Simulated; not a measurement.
Charge is removed step by step from the 2s down level of neutral rutherfordium, starting from [He] 2s(up 1, down 1) 2p6 3s2 3p6 3d10 4s2 4p6 4d10 4f14 5s2 5p6 5d10 5f14 6s2 6p6 6d2 7s2. All-electron calculation, scalar-relativistic Kohn-Sham, r2SCAN, spin-polarised, spherical densities, finite nucleus; open shells are filled with parallel spins first (spin-orbit coupling, left out, can overturn this in heavy ions); meta-GGA in the generalised Kohn-Sham scheme; Fermi nuclear charge, rms radius 5.95 fm (estimated from 0.836 A^(1/3) + 0.57 fm). Program: a radial shooting solver on a logarithmic mesh with Libxc functionals.

removed (e)  E - E(0) (eV)  eigenvalue (eV)  E minus straight line (eV)
0                    0.000           -31052                       0.000
0.1                 3099.3           -31085                     -14.985
0.2                 6201.9           -31118                     -26.614
0.3                 9307.9           -31150                     -34.895
0.4                12417.2           -31183                     -39.838
0.5                15529.9           -31215                     -41.453
0.6                18645.8           -31248                     -39.751
0.7                  21765           -31280                     -34.743
0.8                  24888           -31312                     -26.440
0.9                  28014           -31344                     -14.856
1                    31143           -31376                       0.000

Removing the whole electron costs 31143 eV by Delta-SCF, against 31052 eV from minus the eigenvalue at the starting occupation. Slater's transition state (half an electron removed) gives 31215 eV. Integrating minus the eigenvalue over the occupation (Janak's theorem) gives 31215 eV. In this scalar-relativistic scheme the density is built from large components alone, so the theorem holds only approximately. The mean slope of the eigenvalue, de/dn, is 324 eV per electron.

Cost: 11 timed runs behind this needed 0.43 to 0.44 s of wall time each (median 0.44 s), on one thread (processor not recorded).
